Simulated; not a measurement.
A set of 12 reactions (atomization), with CCSD(T)/CBS values in kJ/mol:

```json
{"reaction": "`[SiH3][GeH]([SiH3])[SiH3]` → Ge• + 10 H• + 3 Si•", "ΔE": "3968.2"}
{"reaction": "`O[SiH2]S[SiH2]Cl` → Cl• + 5 H• + O• + S• + 2 Si•", "ΔE": "3322.7"}
{"reaction": "`F[CH2][Ga]1[SiH2][SiH2]1` → C• + F• + Ga• + 6 H• + 2 Si•", "ΔE": "3276.0"}
{"reaction": "`B[NH][GaH][O][SiH3]` → B• + Ga• + 7 H• + N• + O• + Si•", "ΔE": "4051.7"}
{"reaction": "`C=N[SiH](C)F` → 2 C• + F• + 6 H• + N• + Si•", "ΔE": "4297.1"}
{"reaction": "`F[SiH][SiH](F)F`• → 3 F• + 2 H• + 2 Si•", "ΔE": "2567.0"}
{"reaction": "`CB(O)[SiH2][AlH2]` → Al• + B• + C• + 8 H• + O• + Si•", "ΔE": "4397.0"}
{"reaction": "`C[SiH](O)[SeH]` → C• + 6 H• + O• + Se• + Si•", "ΔE": "3517.6"}
{"reaction": "`NC(N)=NC=O` → 2 C• + 5 H• + 3 N• + O•", "ΔE": "4492.4"}
{"reaction": "`B[SiH]([GeH3])C#N` → B• + C• + Ge• + 6 H• + N• + Si•", "ΔE": "3703.7"}
{"reaction": "`S[Si]1([ZnH])N[SiH2]1` → 5 H• + N• + S• + 2 Si• + Zn (atom)", "ΔE": "2805.7"}
{"reaction": "`CCC(F)Cl` → 3 C• + Cl• + F• + 6 H•", "ΔE": "4171.3"}
```

Program: an electronic-structure code. Geometries: PBE0-D4/def2-TZVP. ΔE: electronic, gas phase. CCSD(T)/CBS adds triple-zeta CCSD(T) − MP2 to the extrapolated MP2 energy (def2 sets, frozen cores). This one scheme is used for every species, atoms too. For atomizations the MP2-based limit and the directly extrapolated one differ by several kJ/mol either way, and by 10 to 25 for some Ge, Se and Sn compounds, so smaller differences from it don't rank the levels. DFT in def2-TZVPP. B3LYP here is the variant with VWN-RPA as its local correlation; programs differ in this. Open shells (•) are unrestricted, without spin–orbit coupling. Spin–orbit coupling would lower the free atoms: a little for Al, B, C, Cl, F, O, S, Si; clearly for Ga, Ge, Se. For Ga, Ge, Se outer-core shells are correlated without core-valence functions, so the limit isn't a true one: a few kJ/mol of doubt a bond, and 10 to 20 or more in all where bonds break to atoms. Scalar relativity is left out up to krypton. Each species was taken in one conformer, which may not be the lowest.

**Question.** Give the mean, mean absolute and largest difference (level minus CCSD(T)/CBS, kJ/mol) for: PBE-D4, r2SCAN-D4, PBE0-D4, B3LYP-D4, ωB97X-V, ωB97M-V, r2SCAN, PBE0, B3LYP, HF/def2-TZVPP, MP2/def2-QZVPP, HF/CBS(def2), MP2/CBS(def2), CCSD/CBS(def2). (Estimate.)

**Answer.** Computed: 
```csv
level,mean,mean absolute,largest
PBE-D4,42.7,60.6,251.5
r2SCAN-D4,7.8,14.9,31.4
PBE0-D4,-16.5,34.0,-75.2
B3LYP-D4,-9.9,23.0,60.3
ωB97X-V,19.8,21.1,49.7
ωB97M-V,2.9,17.2,52.6
r2SCAN,1.7,14.6,26.0
PBE0,-37.7,49.5,-105.9
B3LYP,-50.0,54.4,-96.4
HF/def2-TZVPP,-1026.2,1026.2,-1597.5
MP2/def2-QZVPP,5.9,29.1,-104.4
HF/CBS(def2),-1018.8,1018.8,-1587.7
MP2/CBS(def2),47.7,59.0,129.5
CCSD/CBS(def2),-55.2,55.2,-105.1
```

The largest T1 diagnostic in the set is 0.018, for Al• (customary mark 0.045).

CCSD(T)/CBS is a level of theory with its own doubt, and the functionals carry their triple-zeta basis error, so these figures describe this set and don't rank the functionals.

Wall times of runs on species here (7 to 14 atoms): PBE-D4/def2-TZVPP single point (12 runs), 1.4 to 4.9 s each; r2SCAN-D4/def2-TZVPP single point (12 runs), 2.3 to 9.5 s each; wB97X-V/def2-TZVPP single point (12 runs), 3.8 to 18 s each; wB97M-V/def2-TZVPP single point (12 runs), 6 to 28 s each; PBE0-D4/def2-TZVP relaxation (12 runs), 14 s to 2.5 min each; CCSD(T)/def2-TZVPP single point (11 runs), 33 s to 21 min each. They ran on 4 threads of various AMD EPYC, Arm Neoverse and Intel Xeon processors. The hosts were shared with other jobs. The program was a development build.
